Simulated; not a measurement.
Reactions of `[SiH3][O][Zn][O][SiH3]`.

Isolated molecules relaxed with PBE0-D4/def2-TZVP; ΔE leaves out vibrations. CCSD(T)/CBS adds triple-zeta CCSD(T) − MP2 to the extrapolated MP2 energy (def2 sets, frozen cores). This one scheme is used for every species. Double bonds are as drawn, so ΔE can hold a change between cis and trans. For Ga, Ge outer-core shells are correlated without core-valence functions, which leaves a few kJ/mol of doubt a bond. Scalar relativity is left out up to krypton. One conformer a species, not always the lowest. Close contacts that the SMILES don't draw, and that count in the energies: H···Al 2.00 Å in `C[SiH]([AlH2])N[SiH3]`.

Task: Order these by ΔE at CCSD(T)/CBS, lowest first. (An estimate is asked.)
A. `[SiH3][O][Zn][O][SiH3]` + `NCF` → `FCN[SiH3]` + `[OH][Zn][O][SiH3]`
B. `[SiH3][O][Zn][O][SiH3]` + `[OH][Ga]([OH])[SH]` → `[OH][Ga]([SH])[O][SiH3]` + `[OH][Zn][O][SiH3]`
C. `[SiH3][O][Zn][O][SiH3]` + `C[SiH](N)[AlH2]` → `C[SiH]([AlH2])N[SiH3]` + `[OH][Zn][O][SiH3]`
D. `[SiH3][O][Zn][O][SiH3]` + `C/N=C\N` → `C/N=C/N[SiH3]` + `[OH][Zn][O][SiH3]`
E. `[SiH3][O][Zn][O][SiH3]` + `OB(Cl)Cl` → `[SiH3]OB(Cl)Cl` + `[OH][Zn][O][SiH3]`
F. `[SiH3][O][Zn][O][SiH3]` + `[SiH3]C1=CN1` → `[SiH3]C1=CN1[SiH3]` + `[OH][Zn][O][SiH3]`
G. `[SiH3][O][Zn][O][SiH3]` + `[BH2][Al]([CH3])[CH3]` → `[CH3][Al]([CH3])[BH][SiH3]` + `[OH][Zn][O][SiH3]`
H. `[SiH3][O][Zn][O][SiH3]` + `[CH2]1[S][GeH2]1` → `[SiH3][CH]1[S][GeH2]1` + `[OH][Zn][O][SiH3]`

Result: B (+1.6 kcal/mol), E (+4.3 kcal/mol), C (+7.6 kcal/mol), D (+10.3 kcal/mol), A (+15.9 kcal/mol), F (+19.4 kcal/mol), H (+22.2 kcal/mol), G (+26.3 kcal/mol).

Largest T1 diagnostic: 0.016, for `[OH][Zn][O][SiH3]`.

Wall times of runs on species here (5 to 15 atoms): PBE0-D4/def2-TZVP relaxation (18 runs), 8 s to 2.5 min each on 2 to 4 threads, plus one NVIDIA H100 GPU for 2 of the runs; PBE0-D4/def2-TZVP vibrational analysis (11 runs), 32 s to 3 min each on 2 to 4 threads, plus one NVIDIA H100 GPU for one of the runs. They ran on various AMD EPYC, Arm Neoverse and Intel Xeon processors. The hosts and some GPUs were shared, and the program was a development build.
